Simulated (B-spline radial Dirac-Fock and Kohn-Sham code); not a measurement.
## How the levels of meitnerium move as electrons are removed

These are calculated numbers from a radial B-spline solver; the model is Dirac-Fock ΔSCF + Breit + QED. Each ion is free and in its tabulated ground configuration. Correlation energy is missing from these numbers.

Reference: Mt⁸⁹⁺, [Ar] 3d2, with K (1s) 185902.8 eV, L1 (2s) 44108.7 eV, L2 (2p1/2) 43119.4 eV, M1 (3s) 17021.2 eV. Shifts from it, in eV (a dash: the subshell is empty, belongs to an open shell averaged over j, or its hole state is left out as unreliable):

```csv
ion,configuration,K (1s),L1 (2s),L2 (2p1/2),M1 (3s)
Mt⁹⁰⁺,[Ar] 3d1,+297.5,+287.0,+291.9,+217.0
Mt⁹¹⁺,[Ne] 3s2 3p6,?,?,?,?
Mt⁹²⁺,[Ne] 3s2 3p5,+945.5,+861.7,+880.6,+634.6
Mt⁹³⁺,[Ne] 3s2 3p4,+1296.0,+1148.9,+1177.2,+834.7
Mt⁹⁴⁺,[Ne] 3s2 3p3,+1649.1,+1437.7,–,+1035.8
Mt⁹⁵⁺,[Ne] 3s2 3p2,+2004.7,+1728.4,+1774.3,+1237.9
Mt⁹⁶⁺,[Ne] 3s2 3p1,+2362.9,+2020.7,+2076.6,+1440.9
Mt⁹⁷⁺,[Ne] 3s2,+2723.6,+2314.9,+2380.5,+1645.0
```

Problem. Give the missing shifts for Mt⁹¹⁺.

Solution. K (1s) +597.6, L1 (2s) +576.3, L2 (2p1/2) +586.1, M1 (3s) +435.4 (eV).
